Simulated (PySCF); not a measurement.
SMILES c1c(O)c(ccc1)[SiH3] (GFN2-xTB optimised geometry):

```
16

O     -1.555    -1.689    -0.001
C     -0.949    -0.468     0.000
C     -1.669     0.717     0.000
C     -0.995     1.926     0.000
C      0.388     1.948     0.000
C      1.095     0.757     0.000
C      0.447    -0.468     0.000
Si     1.306    -2.143    -0.001
H     -2.515    -1.585     0.000
H     -2.752     0.693     0.001
H     -1.555     2.850     0.001
H      0.914     2.892     0.000
H      2.176     0.776     0.000
H      2.752    -1.894     0.011
H      0.936    -2.880    -1.210
H      0.919    -2.892     1.195
```

Level of theory: CAM-B3LYP/def2-TZVP run with PySCF.

Task: What are the frontier orbital energies and the dipole moment?

Result: HOMO-2 -10.20 eV, HOMO-1 -8.66 eV, HOMO -7.86 eV, LUMO 0.54 eV, LUMO+1 1.08 eV; dipole moment 2.07 D.

On the same geometry PBE/def2-TZVP (PySCF) gives HOMO-2 -7.42 eV, HOMO-1 -6.42 eV, HOMO -5.62 eV, LUMO -1.41 eV, LUMO+1 -0.90 eV; dipole moment 2.09 D.

Meta-Löwdin charges at CAM-B3LYP/def2-TZVP: O1 -0.48, C2 0.24, C3 -0.18, C4 -0.10, C5 -0.15, C6 -0.09, C7 -0.27, Si8 0.52, H9 0.35, H10 0.11, H11 0.12, H12 0.12, H13 0.12, H14 -0.11, H15 -0.10, H16 -0.10.
